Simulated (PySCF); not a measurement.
Compound: AsP3SeSeSe nortricyclane, AsP3Se3.
Z-matrix (Å and degrees, PBE0-D3(BJ)/def2-SVP geometry), rows numbered from 1:
```
As
Se  1  2.3726
P   2  2.2360  1  100.83
P   3  2.2491  2  106.87  1    31.47
Se  4  2.2356  3  106.87  2     0.10
P   4  2.2495  3   60.03  2  -100.06
Se  6  2.2372  3  106.97  4   -99.86
```

The closed-shell ground state was solved at several levels (PySCF, density fitting, gas phase). Relativistic effects, spin–orbit coupling among them, are left out although an element past zinc is present.

| level | basis functions | HOMO (eV) | LUMO (eV) | gap (eV) | dipole (D) |
| --- | --- | --- | --- | --- | --- |
| PBE0/pcSseg-1 | 236 | -7.22 | -2.67 | 4.55 | 1.07 |
| wB97X-D/def2-SVPD | 233 | -8.75 | -0.96 | 7.79 | 0.83 |

Estimate the row for wB97X-D/pcSseg-1, a basis of 236 functions; the other rows only guide the guess.

HOMO -8.90 eV, LUMO -0.99 eV, gap 7.91 eV, dipole 1.20 D.

Over all these levels, which gives the widest orbital gap and which the narrowest?

wB97X-D/pcSseg-1 (range-separated hybrid) has the widest, 7.91 eV, and PBE0/pcSseg-1 (global hybrid, 25 % exact exchange) the narrowest, 4.55 eV. The two share the basis. From the narrowest to the widest the HOMO moves by -1.68 eV and the LUMO by +1.68 eV.

How far do the dipole and the HOMO energy spread over the levels?

The dipole runs from 0.83 to 1.20 D (mean 1.03 D) and the HOMO from -8.90 to -7.22 eV.

One conformer stands for the species.

Wall time of the runs with 7 atoms in the input: PBE0/pcSseg-1 NMR shielding, 85 s; wB97X-D/pcSseg-1 NMR shielding, 1.8 min; TDDFT wB97X-D/def2-SVPD, 6.4 min. They ran on one thread of Intel Xeon Platinum 8488C. Each time covers all that its run computed. The hosts were shared, so the times are rough.
